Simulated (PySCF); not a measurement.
# Simulated absorption spectrum

Compound: C4H7NS2Si.
Cartesian coordinates in Å at the GFN2-xTB level; atoms count from 1:
```
atom  x, y, z in Å
C1     2.076    0.775    1.551
S2     2.460   -0.842    0.804
S3     0.608   -1.463    0.229
C4     0.438   -0.692   -1.352
C5    -0.723   -0.211   -1.781
Si6   -2.282   -0.176   -0.728
C7    -1.762    0.738    0.821
N8    -1.409    1.312    1.748
H9     1.792    1.478    0.774
H10    1.272    0.659    2.271
H11    2.985    1.103    2.044
H12    1.356   -0.669   -1.921
H13   -0.757    0.195   -2.784
H14   -3.302    0.645   -1.382
H15   -2.757   -1.496   -0.314
```

Level of theory: TDDFT wB97X-D/def2-SVPD, vertical, gas phase, core orbitals frozen in the response (PySCF 2.14.0, density-fitted response routines).

Broadening: Gaussians 0.3 eV wide at half height, area fixed by f = 4.319×10⁻⁹ ∫ε dν̃. The width is an assumption, not a result. The curve ends short of the highest state used, and states not computed would add to its high-energy end.

E (eV), ε (L mol⁻¹ cm⁻¹) and a bar:
```
     4.08          3 
     4.14         13 
     4.21         58 
     4.28        196 
     4.35        496 #
     4.41        878 ##
     4.48       1334 ###
     4.55       1613 ####
     4.61       1644 ####
     4.68       1481 ####
     4.75       1168 ###
     4.81        831 ##
     4.88        458 #
     4.95        223 #
     5.02        243 #
     5.08        660 ##
     5.15       2106 #####
     5.22       5096 #############
     5.28       8559 #####################
     5.35      11848 #############################
     5.42      12162 ##############################
     5.49       9330 #######################
     5.55       6025 ###############
     5.62       3065 ########
     5.69       1568 ####
     5.75        991 ##
     5.82        594 #
     5.89        303 #
     5.96        127 
     6.02         71
```

Question: Locate the maxima and give the states behind the curve.

Answer: 270 nm (4.59 eV), ε about 1700, made up of S1 (68%) and S2 (32%); 230 nm (5.39 eV), ε about 12000, made up of S3 (100%) (ε in L mol⁻¹ cm⁻¹; maxima over ε = 5, shares over 10%). The states used: S1 4.53 eV (f 0.014); S2 4.72 eV (f 0.010); S3 5.39 eV (f 0.138); S4 5.71 eV (f 0.0089); S5 6.26 eV (f 0.0016); S6 6.49 eV (f 0.048); S7 6.56 eV (f 0.072); S8 6.62 eV (f 0.081).

Question: Coming from long wavelengths, where does ε first pass 100 L mol⁻¹ cm⁻¹?

Answer: At about 292 nm (4.24 eV), 0.29 eV below S1.

Question: What would ε be at 5.39 eV, the highest of these maxima, with half the width (0.15 eV)?

Answer: About 24900 L mol⁻¹ cm⁻¹ against 12500, a factor of about 1.99; a lone state at its own centre would give exactly 2.

Question: On this curve, what absorbance would a 10⁻³ mol/L sample give at 266 nm over a 1 cm path?

Answer: 266 nm is 4.661 eV, where ε is about 1500 L mol⁻¹ cm⁻¹, so A = ε c l ≈ 1.5 (Beer–Lambert, with the gas-phase spectrum and the assumed width).

One conformer stands for the species.

Run time: the TDDFT wB97X-D/def2-SVPD run behind this (15 atoms in its input) needed 3.6 min (wall time) on one thread of Intel Xeon at 2.5 GHz, with a peak memory of 1 GiB. The host was shared, so the time is rough.
